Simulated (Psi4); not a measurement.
Intermolecular potential of C2H6Cl2Si ··· H2 (SMILES C[Si](C)(Cl)Cl and [H][H]), singlet. Monomers: optimised at B3LYP-D3(BJ) (def2-TZVP), held rigid. Orientation: lowest of the rigid-body minima from ten starts at GFN2-xTB. R is the distance of the centres of mass, along which the second monomer moves.

PBE/def2-TZVP, counterpoise-corrected (Psi4); PBE-D3(BJ)/def2-TZVP, counterpoise-corrected (Psi4); PBE0-D3(BJ)/def2-TZVP, counterpoise-corrected (Psi4); wB97X-D/def2-TZVP, counterpoise-corrected (Psi4).

Interaction energies in kJ/mol; the last columns give the difference from wB97X-D:

```tsv
R / Å	PBE/def2-TZVP	PBE-D3(BJ)/def2-TZVP	PBE0-D3(BJ)/def2-TZVP	wB97X-D/def2-TZVP	PBE/def2-TZVP − wB97X-D/def2-TZVP	PBE-D3(BJ)/def2-TZVP − wB97X-D/def2-TZVP	PBE0-D3(BJ)/def2-TZVP − wB97X-D/def2-TZVP
3.68	1.61	-2.17	-1.67	-0.97	2.59	-1.20	-0.69
3.83	0.08	-3.32	-2.85	-2.15	2.23	-1.16	-0.70
4.06	-1.08	-3.89	-3.49	-2.72	1.64	-1.17	-0.77
4.24	-1.39	-3.79	-3.43	-2.64	1.25	-1.15	-0.80
4.44	-1.43	-3.41	-3.10	-2.32	0.90	-1.08	-0.78
4.79	-1.15	-2.54	-2.32	-1.72	0.57	-0.81	-0.59
5.05	-0.89	-1.93	-1.77	-1.34	0.45	-0.59	-0.43
5.53	-0.48	-1.10	-1.02	-0.80	0.31	-0.31	-0.23
6.29	-0.15	-0.43	-0.41	-0.32	0.17	-0.11	-0.09
7.23	-0.04	-0.15	-0.15	-0.12	0.09	-0.03	-0.03
8.55	-0.01	-0.05	-0.05	-0.04	0.03	-0.01	-0.01
```

PBE/def2-TZVP is furthest from wB97X-D/def2-TZVP at 3.68 (2.59 kJ/mol, above); its mean absolute difference over the points is 0.93 kJ/mol.

PBE-D3(BJ)/def2-TZVP is furthest from wB97X-D/def2-TZVP at 3.68 (-1.20 kJ/mol, below); its mean absolute difference over the points is 0.69 kJ/mol.

PBE0-D3(BJ)/def2-TZVP is furthest from wB97X-D/def2-TZVP at 4.24 (-0.80 kJ/mol, below); its mean absolute difference over the points is 0.47 kJ/mol.
